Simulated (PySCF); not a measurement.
Someone meant to run PySCF with CASSCF(6,8)/STO-3G on C3H9ClOSi, singlet, at a GFN2-xTB geometry.

Here is a job for PySCF.
```python
from pyscf import gto, scf, mcscf
import numpy

mol = gto.Mole()
mol.atom = '''
    Si   -0.845424   -0.005085   -0.250378
    C    -1.565482   -1.476982    0.712124
    Cl   -1.163950    1.713254    0.727841
    O     0.769911   -0.039119   -0.330793
    C     1.640115   -1.012949   -0.843201
    C     3.072746   -0.637868   -0.500119
    H    -1.437438    0.072558   -1.586659
    H    -2.635500   -1.372188    0.861645
    H    -1.107301   -1.566587    1.695139
    H    -1.401340   -2.414548    0.187171
    H     1.509743   -1.071757   -1.930323
    H     1.388920   -1.991090   -0.416726
    H     3.311664    0.334312   -0.922756
    H     3.757104   -1.380583   -0.900570
    H     3.193677   -0.584502    0.578601
'''
mol.basis = 'sto-3g'
mol.charge = 0
mol.spin = 0
mol.verbose = 4
mol.build()

mf = scf.RHF(mol)
mf.kernel()
mc = mcscf.CASSCF(mf, 6, 8)
mc.fix_spin_(ss=0.0)
mc.kernel()
occ = numpy.linalg.eigvalsh(mc.fcisolver.make_rdm1(mc.ci, mc.ncas, mc.nelecas))[::-1]
ss = mc.fcisolver.spin_square(mc.ci, mc.ncas, mc.nelecas)[0]
print('natural occupations', occ.round(4), ' <S^2>', round(ss, 4))
```

Output, abridged:

```
PySCF version 2.14.0

[INPUT] verbose = 4
[INPUT] num. atoms = 15
[INPUT] num. electrons = 66
[INPUT] charge = 0
[INPUT] spin (= nelec alpha-beta = 2S) = 0
[INPUT] symmetry False subgroup None
[INPUT] Mole.unit = angstrom
[INPUT] Symbol           X                Y                Z      unit          X                Y                Z       unit  Magmom
[...]
nuclear repulsion = 380.22910091188
number of shells = 31
number of NR pGTOs = 141
number of NR cGTOs = 47
basis = sto-3g
ecp = {}

******** <class 'pyscf.scf.hf.RHF'> ********
method = RHF
initial guess = minao
damping factor = 0
level_shift factor = 0
DIIS = <class 'pyscf.scf.diis.CDIIS'>
diis_start_cycle = 1
diis_space = 8
diis_damp = 0
SCF conv_tol = 1e-09
SCF conv_tol_grad = None
SCF max_cycles = 50
direct_scf = True
direct_scf_tol = 1e-13
Set gradient conv threshold to 3.16228e-05
Initial guess from minao.
init E= -931.952906223428
[...]
cycle= 1 E= -931.488272272004  delta_E= 0.465  |g|= 0.492  |ddm|= 4.42
[...]
cycle= 2 E= -931.577081336945  delta_E= -0.0888  |g|= 0.149  |ddm|= 0.934
[...]
cycle= 3 E= -931.584440483851  delta_E= -0.00736  |g|= 0.0295  |ddm|= 0.238
[...]
cycle= 4 E= -931.584938973864  delta_E= -0.000498  |g|= 0.00438  |ddm|= 0.0729
[...]
cycle= 5 E= -931.584950304933  delta_E= -1.13e-05  |g|= 0.00118  |ddm|= 0.011
[...]
cycle= 6 E= -931.584951171934  delta_E= -8.67e-07  |g|= 0.000234  |ddm|= 0.00314
[...]
cycle= 7 E= -931.58495121131  delta_E= -3.94e-08  |g|= 5.32e-05  |ddm|= 0.000722
[...]
cycle= 8 E= -931.584951213551  delta_E= -2.24e-09  |g|= 1.26e-05  |ddm|= 0.000176
[...]
cycle= 9 E= -931.584951213683  delta_E= -1.31e-10  |g|= 1.78e-06  |ddm|= 4.78e-05
[...]
Extra cycle  E= -931.584951213688  delta_E= -5.46e-12  |g|= 7.05e-07  |ddm|= 3.62e-06
converged SCF energy = -931.584951213688

******** <class 'pyscf.mcscf.mc1step.CASSCF'> ********
CAS (4e+4e, 6o), ncore = 29, nvir = 12
max_cycle_macro = 50
max_cycle_micro = 4
conv_tol = 1e-07
conv_tol_grad = None
orbital rotation max_stepsize = 0.02
orbital rotation threshold for CI restart = 0.01
augmented hessian ah_max_cycle = 30
augmented hessian ah_conv_tol = 1e-12
augmented hessian ah_linear dependence = 1e-14
augmented hessian ah_level shift = 1e-08
augmented hessian ah_start_tol = 2.5
augmented hessian ah_start_cycle = 3
augmented hessian ah_grad_trust_region = 3
kf_trust_region = 3
kf_interval = 4
ci_response_space = 4
ci_grad_trust_region = 3
with_dep4 0
natorb = False
canonicalization = True
sorting_mo_energy = False
[...]
CASCI E = -931.587479992550  S^2 = 0.0000000
[...]
macro iter  20 (  7 JK    2 micro), CASSCF E = -931.613521265918  dE = -7.57525676e-05  S^2 = 0.0000000
               |grad[o]|=0.00191  |grad[c]|=0.000643  |ddm|=0.00127  |maxRot[o]|=0.0699
macro iter  21 (  7 JK    2 micro), CASSCF E = -931.613592820194  dE = -7.15542764e-05  S^2 = 0.0000000
               |grad[o]|=0.00184  |grad[c]|=0.000852  |ddm|=0.00129  |maxRot[o]|=0.0699
macro iter  22 (  7 JK    2 micro), CASSCF E = -931.613658816264  dE = -6.59960699e-05  S^2 = 0.0000000
               |grad[o]|=0.00171  |grad[c]|=0.00122  |ddm|=0.00127  |maxRot[o]|=0.0699
macro iter  23 (  7 JK    2 micro), CASSCF E = -931.613717274073  dE = -5.84578092e-05  S^2 = 0.0000000
               |grad[o]|=0.00153  |grad[c]|=0.00172  |ddm|=0.00122  |maxRot[o]|=0.0699
macro iter  24 (  7 JK    2 micro), CASSCF E = -931.613765643119  dE = -4.83690457e-05  S^2 = 0.0000000
               |grad[o]|=0.00128  |grad[c]|=0.00234  |ddm|=0.00113  |maxRot[o]|=0.0699
macro iter  25 (  7 JK    2 micro), CASSCF E = -931.613801276448  dE = -3.56333292e-05  S^2 = 0.0000000
               |grad[o]|=0.000967  |grad[c]|=0.003  |ddm|=0.00101  |maxRot[o]|=0.0699
macro iter  26 (  6 JK    2 micro), CASSCF E = -931.613817880596  dE = -1.66041478e-05  S^2 = 0.0000000
               |grad[o]|=0.000599  |grad[c]|=0.00192  |ddm|=0.000501  |maxRot[o]|= 0.05
macro iter  27 (  5 JK    2 micro), CASSCF E = -931.613824184062  dE = -6.30346574e-06  S^2 = 0.0000000
               |grad[o]|=0.000325  |grad[c]|=0.000882  |ddm|=0.000226  |maxRot[o]|= 0.03
macro iter  28 (  6 JK    2 micro), CASSCF E = -931.613827673686  dE = -3.48962453e-06  S^2 = 0.0000000
               |grad[o]|=0.000182  |grad[c]|=0.000903  |ddm|=0.000195  |maxRot[o]|=0.0299
macro iter  29 (  6 JK    1 micro), CASSCF E = -931.613828206014  dE = -5.32327817e-07  S^2 = 0.0000000
               |grad[o]|=0.000106  |grad[c]|=0.000534  |ddm|=6.26e-05  |maxRot[o]|=0.00974
macro iter  30 (  4 JK    1 micro), CASSCF E = -931.613828299515  dE = -9.35007165e-08  S^2 = 0.0000000
               |grad[o]|=3.87e-05  |grad[c]|=0.000218  |ddm|=2.32e-05  |maxRot[o]|=0.00417
1-step CASSCF converged in  30 macro (335 JK  79 micro) steps
CASSCF canonicalization
Density matrix diagonal elements [1.99908414 1.98498597 1.98272863 1.99170654 0.02231133 0.01918339]
CASSCF energy = -931.613828299515
CASCI E = -931.613828299515  E(CI) = -14.4564558486090  S^2 = 0.0000000
natural occupations [1.9993 1.9972 1.9846 1.9783 0.0247 0.0159]  <S^2> 0.0
```

Q: Diagnose this run.

A: The numbers of orbitals and electrons are swapped; PySCF takes orbitals first. The run ends without an error, but with the wrong result: -931.61383 Eh against -931.63707 Eh for the correct input (14.59 kcal/mol). Mend: CASSCF(mf, 8, 6).
```diff
 mf.kernel()
-mc = mcscf.CASSCF(mf, 6, 8)
+mc = mcscf.CASSCF(mf, 8, 6)
 mc.fix_spin_(ss=0.0)
```
